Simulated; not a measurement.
Reaction (formal exchange of groups at the Si–C bond): `BC[SiH2]CF` + `CF` → `FC[SiH2]CF` + `BC`

Program: an electronic-structure code. Geometries: PBE0-D4/def2-TZVP. ΔE: electronic, gas phase. CCSD(T)/CBS adds triple-zeta CCSD(T) − MP2 to the extrapolated MP2 energy (def2 sets, frozen cores). This one scheme is used for every species. DFT in def2-TZVPP. B3LYP here is the variant with VWN-RPA as its local correlation; programs differ in this. Each species was taken in one conformer, which may not be the lowest.

Problem. Is it downhill or uphill in electronic energy at CCSD(T)/CBS, and by how much? (An estimate is asked.)

Solution. Computed: Uphill: ΔE = +0.39 eV.

Problem. What do these levels give: r2SCAN-D4, PBE0-D4, ωB97M-V, B2PLYP, PBE, PBE0, B3LYP, MP2/def2-TZVPP, SCS-MP2/def2-TZVPP, MP2/def2-QZVPP, SCS-MP2/def2-QZVPP, MP2/CBS(def2)? (Estimate.)

Solution. The calculation gave: r2SCAN-D4 0.37, PBE0-D4 0.38, ωB97M-V 0.35, B2PLYP 0.35, PBE 0.34, PBE0 0.36, B3LYP 0.31, MP2/def2-TZVPP 0.43, SCS-MP2/def2-TZVPP 0.40, MP2/def2-QZVPP 0.43, SCS-MP2/def2-QZVPP 0.40, MP2/CBS(def2) 0.42 eV.

Largest T1 diagnostic among the species: 0.011.

The D4 term adds +0.03 eV with B3LYP and +0.02 eV with PBE0; it sums over pairs of atoms, weighted by their polarisabilities, and B3LYP, whose exchange is more repulsive, gets the larger term. In def2-TZVPP, CCSD(T) changes the Hartree–Fock value by +0.07 eV (the triples alone add +0.01 eV) and MP2 changes it by +0.11 eV.

Wall-clock times of runs on species here (5 to 13 atoms): PBE0-D4/def2-TZVPP single point (4 runs), 0.55 to 3 s each; wB97M-V/def2-TZVPP single point (4 runs), 2.5 to 11 s each; PBE0-D4/def2-TZVP relaxation (4 runs), 4.2 to 43 s each; CCSD(T)/def2-TZVPP single point (4 runs), 1.5 s to 3.5 min each. They ran on 2 to 4 threads of Arm Neoverse V2 (where recorded). Some hosts were shared, so the times are rough. The program was a development build.
